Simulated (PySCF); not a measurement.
Isomers of C4H14AlNSi2, mass 159.048 u with the commonest isotopes. Method used: PBE0-D3(BJ)/def2-SVP geometry optimisation, gas phase (PySCF). One conformer each, none proved a minimum here; rigid rotors.

Question: Order these by rotational constant C, largest first.
A. `[SiH3:1][N:2]([SiH3:3])[Al:4]1[CH2:5][CH2:6][CH2:7][CH2:8]1` with N2–Al4–C5–C6 168°, Al4–C5–C6–C7 36°, C5–C6–C7–C8 -53°, C6–C7–C8–Al4 36°
B. `[SiH3:1][N:2]([SiH3:3])[C@@H:4]1[CH2:5][CH2:6][AlH:7][CH2:8]1` with Si1–N2–C4–C5 45°, N2–C4–C5–C6 180°, C4–C5–C6–Al7 36°, C5–C6–Al7–C8 -12°, C6–Al7–C8–C4 -14°
C. `[SiH3:1][N:2]([SiH3:3])[C@@H:4]1[CH2:5][CH2:6][CH2:7][AlH:8]1` with Si1–N2–C4–C5 -90°, N2–C4–C5–C6 -154°, C4–C5–C6–C7 54°, C5–C6–C7–Al8 -42°, C6–C7–Al8–C4 18°

Answer: C (674.1 MHz), B (621.0 MHz), A (533.2 MHz).

Question: Order these by dipole moment, smallest first.
A. `[SiH3:1][N:2]([SiH3:3])[C@@H:4]1[CH2:5][CH2:6][AlH:7][CH2:8]1` with Si1–N2–C4–C5 45°, N2–C4–C5–C6 180°, C4–C5–C6–Al7 36°, C5–C6–Al7–C8 -12°, C6–Al7–C8–C4 -14°
B. `[SiH3:1][N:2]([SiH3:3])[C@@H:4]1[CH2:5][CH2:6][CH2:7][AlH:8]1` with Si1–N2–C4–C5 -90°, N2–C4–C5–C6 -154°, C4–C5–C6–C7 54°, C5–C6–C7–Al8 -42°, C6–C7–Al8–C4 18°
C. `[SiH3:1][N:2]([SiH3:3])[Al:4]1[CH2:5][CH2:6][CH2:7][CH2:8]1` with N2–Al4–C5–C6 168°, Al4–C5–C6–C7 36°, C5–C6–C7–C8 -53°, C6–C7–C8–Al4 36°

Answer: C (0.52 D), B (0.74 D), A (1.28 D).

Question: Order these by out-of-plane moment Σ m c² = (Ia + Ib − Ic)/2, largest first.
A. `[SiH3:1][N:2]([SiH3:3])[C@@H:4]1[CH2:5][CH2:6][AlH:7][CH2:8]1` with Si1–N2–C4–C5 45°, N2–C4–C5–C6 180°, C4–C5–C6–Al7 36°, C5–C6–Al7–C8 -12°, C6–Al7–C8–C4 -14°
B. `[SiH3:1][N:2]([SiH3:3])[C@@H:4]1[CH2:5][CH2:6][CH2:7][AlH:8]1` with Si1–N2–C4–C5 -90°, N2–C4–C5–C6 -154°, C4–C5–C6–C7 54°, C5–C6–C7–Al8 -42°, C6–C7–Al8–C4 18°
C. `[SiH3:1][N:2]([SiH3:3])[Al:4]1[CH2:5][CH2:6][CH2:7][CH2:8]1` with N2–Al4–C5–C6 168°, Al4–C5–C6–C7 36°, C5–C6–C7–C8 -53°, C6–C7–C8–Al4 36°

Answer: A (81.84 u·Å²), B (73.16 u·Å²), C (15.66 u·Å²).

```tsv
SMILES	point group	Ia (u·Å²)	Ib (u·Å²)	Ic (u·Å²)	κ	μa (D)	μb (D)	μc (D)
[SiH3][N]([SiH3])[Al]1[CH2]CC[CH2]1	C2	254.01	725.15	947.83	-0.78	0.52	0.01	0.00
[SiH3]N([SiH3])[C@@H]1CC[CH2][AlH]1	C1	265.27	630.81	749.76	-0.79	0.25	0.05	0.69
[SiH3]N([SiH3])[C@@H]1C[CH2][AlH][CH2]1	C1	261.96	715.57	813.84	-0.87	1.27	0.08	0.15
```

Cost: 3 timed runs behind this (PBE0-D3(BJ)/def2-SVP geometry optimisation; inputs of 22 atoms) needed 4 to 6.4 min of wall time each, on one thread of Arm Neoverse N1 or Arm Neoverse V1. The hosts were shared, so the times are rough.
